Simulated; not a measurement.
The numbers below are computed, except where a source is named.
Problem. The mean radii <r> (bohr) of the occupied orbitals of an atom or ion are listed with their occupations. Code: a radial shooting solver on a logarithmic mesh with Libxc functionals. Model: Dirac Kohn-Sham, PBE, spin-unpolarised, spherical densities, point nucleus.

orbital     occ.      <r>
1s1/2          2  0.01177
2s1/2          2  0.04853
2p1/2          2  0.03875
2p3/2          4  0.05031
3s1/2          2   0.1271
3p1/2          2   0.1188
3p3/2          4   0.1395
3d3/2          4   0.1196
3d5/2          6   0.1255
4s1/2          2   0.2741
4p1/2          2   0.2712
4p3/2          4   0.3103
4d3/2          4   0.3037
4d5/2          6   0.3148
4f5/2          6   0.2971
4f7/2          8   0.3024
5s1/2          2   0.5559
5p1/2          2   0.5725
5p3/2          4   0.6547
5d3/2          4   0.7142
5d5/2          6   0.7422
6s1/2          2    1.230
6p1/2          2    1.375
6p3/2          4    1.676
5f5/2    5.57143    1.070
5f7/2    7.42857    1.120
7s1/2          2    3.802

Name the element and its charge. Open shells, if any, are shared by 2j + 1.

Solution. Z = 101, mendelevium, charge 0: Md in [Rn] 5f13 7s2. The 1s radius gives Z: for a bare nucleus <r> = (2 gamma + 1)/(2Z) with gamma = sqrt(1 - (Z/c)^2), 0.01164 bohr for Z = 101, and screening makes it slightly larger (0.01177 here). The occupations add up to 101, and the charge is Z minus that.

The calculation behind this took 0.24 s on one thread (processor not recorded).
